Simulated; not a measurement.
Spin states of CsCl, started from a rough parent molecule geometry. Each multiplicity (1, 3) was relaxed separately, from its own PBE0/def2-TZVP with def2 ECPs geometry; that of the singlet:

```xyz
2

Cs    -0.9135    -0.7833    -0.8326
Cl     0.9135     0.7833     0.8326
```

Charge 0. Energies are electronic, without zero-point terms. Runs at multiplicity 5 are not shown (unconverged, doubtful or too high), so this orders the listed states alone. The multiplicity alone is fixed; the spatial state is the one that the search reached.

Results with frozen-core CCSD(T)/def2-TZVP with def2 ECPs (unrestricted):

| state | ΔE (kcal/mol) | <S²> of the reference | point group | bonding | Hessian |
|---|---|---|---|---|---|
| singlet | 0.0 | 0.00 | C∞v | same bonds | minimum |
| triplet | 94.5 | 2.01 | C∞v | separated Cs + Cl (closest contact Cs···Cl 5.8 Å) | shallow minimum of a very loose contact (lowest mode 6 cm⁻¹) |

- singlet: Bond lengths (Å): Cs1–Cl2 2.984.
- triplet: Shortest distance (Å): Cs1···Cl2 5.83.

Frozen orbitals beyond the core potentials: 5. Spin–orbit coupling is left out, which matters for heavy atoms.
triplet: Which piece holds the spin is not read from the run.
triplet: Distances between the pieces and their soft modes are only loosely converged.
